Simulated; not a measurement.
Gas-phase electronic energies from the program, PBE0-D4/def2-TZVP geometries. CCSD(T)/CBS adds triple-zeta CCSD(T) − MP2 to the extrapolated MP2 energy (def2 sets, frozen cores). This one scheme is used for every species. DFT in def2-TZVPP. Each species was taken in one conformer, which may not be the lowest.

`C[BH][AlH][OH]` + `CF` → `[OH][AlH][CH2]F` + `BC`  (formal exchange of groups at the Al–B bond)

```csv
level,ΔE (kJ/mol)
LDA (SPW92),-8.8
CCSD/def2-SVP,-2.4
```

What does CCSD(T)/CBS give? (Best estimate.)

The calculation gave: -10.5 kJ/mol. The listed levels differ from it by 1.7, 8.1 kJ/mol.

Largest T1 diagnostic among the species: 0.012.

Leaving LDA and LC-ωPBE aside and taking each functional with its dispersion term where it has one, the values, not all of them listed here, spread over 11.2 kJ/mol, from ωB97M-V to HSE06-D4. At CCSD(T), def2-SVP lies +8.7 kJ/mol from the extrapolated value and def2-TZVPP +1.5 kJ/mol.

CCSD(T)/CBS has its own doubt, a few kJ/mol and more with outer-core shells, so smaller differences from it don't rank the levels.

Wall-clock times of runs on species here (5 to 10 atoms): HSE06-D4/def2-TZVPP single point, 0.65 s; PBE0-D4/def2-TZVP vibrational analysis (4 runs), 7.5 s to 1.8 min each. They ran on 2 threads of Arm Neoverse V1 or Arm Neoverse V2 (where recorded). Some hosts were shared, so the times are rough. The program was a development build.
